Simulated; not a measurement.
C4H7F3 (`FCCCC(F)F`). Total charge 0; spin multiplicity 1.

```json
{"atom": "F1", "x (Å)": "1.797", "y (Å)": "0.232", "z (Å)": "-1.009"}
{"atom": "C2", "x (Å)": "1.253", "y (Å)": "-0.991", "z (Å)": "-0.642"}
{"atom": "C3", "x (Å)": "0.277", "y (Å)": "-0.829", "z (Å)": "0.495"}
{"atom": "C4", "x (Å)": "-0.958", "y (Å)": "0.000", "z (Å)": "0.165"}
{"atom": "C5", "x (Å)": "-0.711", "y (Å)": "1.485", "z (Å)": "0.101"}
{"atom": "F6", "x (Å)": "-1.884", "y (Å)": "2.123", "z (Å)": "-0.166"}
{"atom": "F7", "x (Å)": "-0.281", "y (Å)": "1.937", "z (Å)": "1.311"}
{"atom": "H8", "x (Å)": "2.083", "y (Å)": "-1.643", "z (Å)": "-0.355"}
{"atom": "H9", "x (Å)": "0.765", "y (Å)": "-1.407", "z (Å)": "-1.529"}
{"atom": "H10", "x (Å)": "0.792", "y (Å)": "-0.405", "z (Å)": "1.362"}
{"atom": "H11", "x (Å)": "-0.041", "y (Å)": "-1.836", "z (Å)": "0.784"}
{"atom": "H12", "x (Å)": "-1.729", "y (Å)": "-0.152", "z (Å)": "0.926"}
{"atom": "H13", "x (Å)": "-1.385", "y (Å)": "-0.308", "z (Å)": "-0.795"}
{"atom": "H14", "x (Å)": "0.020", "y (Å)": "1.794", "z (Å)": "-0.648"}
```

Task: List the harmonic frequencies (cm⁻¹, unscaled) at PBE0-D4/def2-TZVP. (An estimate is asked.)

Result: Computed: 46, 104, 127, 234, 306, 404, 464, 507, 572, 817, 861, 928, 1005, 1027, 1109, 1119, 1148, 1158, 1231, 1266, 1300, 1348, 1386, 1404, 1424, 1437, 1465, 1469, 1505, 3047, 3059, 3062, 3098, 3104, 3113, 3127.

Task: Is this a minimum?

Result: Yes, all 36 modes are real.

Task: Give the ideal-gas thermochemistry at 298.15 K and 1 bar (rigid rotor, harmonic oscillator; point group C1, symmetry number 1).

Result: Zero-point energy 291.8 kJ/mol; H(298) − E = 313.7 kJ/mol; entropy 362.4 J/(mol·K), of which translation 167.7, rotation 117.1, vibration 77.6; G(298) − E = 205.6 kJ/mol. Modes under 100 cm⁻¹ are hindered rotations or soft bends, so the harmonic entropy is rough.

Wall-clock times of runs on this molecule (14 atoms): PBE0-D4/def2-TZVP relaxation, 39 s; PBE0-D4/def2-TZVP vibrational analysis, 5.3 min. They ran on 4 threads of Arm Neoverse V2. The hosts were shared, and the program was a development build.
